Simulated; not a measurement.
A made-up structure of C2H3BN, doublet:

B1  (-0.534, 0.843, -0.442)
C2  (-0.021, -0.186, -0.028)
N3  (-0.121, -1.544, -0.183)
C4  (0.703, -0.774, 0.597)
H5  (-1.375, 0.562, -1.213)
H6  (-0.082, 1.925, 0.017)
H7  (1.431, -0.826, 1.251)
(Å)

It is relaxed with PBE-D4/def2-SVP and then PBE0-D4/def2-TZVP. Atoms count as bonded within 1.22 times the sum of their covalent radii (H–H: 0.88 Å). The end point is not checked to be a true minimum.

Problem. Does its bonding change? (A judgement: the text doesn't fix the answer.)

Solution. The calculation gives: No: no bond forms or breaks.

Where it ends: The first stage lowers the energy by 5.60 eV in 8 steps. It ends as C₂H₃BN ([BH2][C]1[CH][N]1):
```
7
angstrom
B -0.6760 1.0178 -0.5619
C -0.0014 -0.1966 -0.0110
N 0.0469 -1.6380 -0.0354
C 0.8513 -0.9788 0.7210
H -1.5549 0.8895 -1.3590
H -0.3118 2.0901 -0.1813
H 1.6459 -1.1841 1.4276
```

Labels in which every atom is bracketed show which atoms are joined, not bond orders.

For scale, one of the runs: PBE0-D4/def2-TZVP relaxation, 142 basis functions, launched by `dft run in.yaml --threads 2 --pin off --events-out ev --progress --plain --max-ram 4352MiB`. The run took about 26 s on 2 CPU threads of an Arm Neoverse V1 (shared host).
